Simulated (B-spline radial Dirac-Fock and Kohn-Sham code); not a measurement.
Relativistic shifts of the levels of Ac⁷⁶⁺

System: Ac⁷⁶⁺, configuration 1s2 2s2 2p6 3s2 3p1.

Both columns are ΔSCF binding energies of the configuration average from a B-spline atomic structure program: non-relativistic Hartree-Fock with a point nucleus, and Dirac-Fock with a finite nucleus and the Coulomb interaction alone, averaged over the two j levels with weights 2j+1.

```
shell  Hartree-Fock (eV)  Dirac-Fock (eV)  shift (eV)  shift (%)
   1s           101381.1         114771.0   +13389.91     +13.21
   2s            23005.0          26899.3    +3894.36     +16.93
   2p            22511.3          23986.6    +1475.31      +6.55
   3s             9666.0          10897.8    +1231.73     +12.74
   3p             9515.9          10083.4     +567.54      +5.96
```

Relativity binds 1s, 2s, 2p, 3s, 3p more strongly, among those listed most of all 2s in relative terms.

Values without a named source are computed, but for edge energies of neutral atoms, which are taken from tables.
